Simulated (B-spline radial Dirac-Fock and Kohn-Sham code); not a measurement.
2p1/2 emission of Cm⁴⁺

System: curium as Cm⁴⁺ in the configuration 1s2 2s2 2p6 3s2 3p6 3d10 4s2 4p6 4d10 4f14 5s2 5p6 5d10 5f6 6s2 6p6, inside a Watson sphere of charge -4 and radius 1.8 Å (a model of the Madelung potential; inside it an electron's potential energy is raised by 32.0 eV).

These are calculated numbers from a B-spline atomic structure program; the model is independent-particle rates on relativistic LDA orbitals of the hole state (multipoles up to L = 3, Coulomb Auger matrix elements, transition energies from Dirac-Fock).

```
       line  multipole  energy (eV)  width (meV)  share (%)
 Lη (L2-M1)         E1      17306.3          111       2.11
      L2-M3         E2      18804.9         6.13      0.117
Lβ1 (L2-M4)         E1      19424.8         3960       75.5
Lγ5 (L2-N1)         E1      21960.3         30.7      0.586
      L2-N3         E2      22438.4         1.91     0.0365
Lγ1 (L2-N4)         E1      22727.6          923       17.6
      L2-N6         E2      23163.7         6.49      0.124
      L2-O1         E1      23262.8         8.33      0.159
Lγ6 (L2-O4)         E1      23524.0          196       3.73
      L2-P1         E1      23600.6         1.82     0.0347
```

The listed lines hold 100.0 % of the radiative rate. The radiative width is 5.24 eV in the length form and 5.38 eV in the velocity form; the two differ because the transition energies are not eigenvalue differences of the potential that gave the orbitals.
